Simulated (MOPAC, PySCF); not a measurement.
SeB11H11, neutral singlet in the gas phase. The geometry has C5v symmetry (within 0.05 Å) and had no frequency check at the DFT level, so a distortion to lower symmetry isn't ruled out.

Cartesian coordinates (Å):
```xyz
23

Se    -1.0330     1.6723     0.9417
B      0.5683     1.6613    -0.4415
B     -0.5889    -1.4749     0.4647
B      0.9766    -0.8338     1.0435
B     -1.0959     0.9798    -1.0569
B      0.9137     0.9107     1.2703
B     -0.5372    -0.2348     1.7129
B      0.7472    -1.2096    -0.6812
B     -0.9137    -0.7688    -1.1455
B      0.4510     0.3088    -1.5618
B      1.6193     0.2686    -0.2089
B     -1.7792    -0.1921     0.2747
H      0.8879     2.7900    -0.6839
H     -0.9953    -2.5582     0.7835
H      1.6928    -1.4574     1.7773
H     -1.8376     1.6739    -1.6917
H      1.4535     1.5607     2.1194
H     -0.9226    -0.3151     2.8443
H      1.3159    -2.1301    -1.1996
H     -1.5530    -1.3458    -1.9814
H      0.7903     0.5044    -2.6962
H      2.7964     0.4354    -0.3732
H     -2.9566    -0.2452     0.4889
```
Charge 0, spin multiplicity 1.

All levels are single points at this geometry (PBE0-D3(BJ)/def2-SVP); Pople sets use spherical d functions. Orbital energies aren't observables, and empty levels follow the basis.

HF/6-31G* in PySCF gives gap (eV) = 12.83.

Task: Estimate the gap (eV) from each of these levels: B3LYP-D3(BJ)/def2-SVPD in PySCF; ωB97X-D3(BJ)/def2-SVPD in PySCF; PBE/6-31G* in PySCF; PM3 in MOPAC; PM7 in MOPAC.

Result: 
```tsv
level	gap (eV)
B3LYP-D3(BJ)/def2-SVPD in PySCF	6.75
ωB97X-D3(BJ)/def2-SVPD in PySCF	11.40
PBE/6-31G* in PySCF	5.07
PM3 in MOPAC	8.03
PM7 in MOPAC	7.73
```
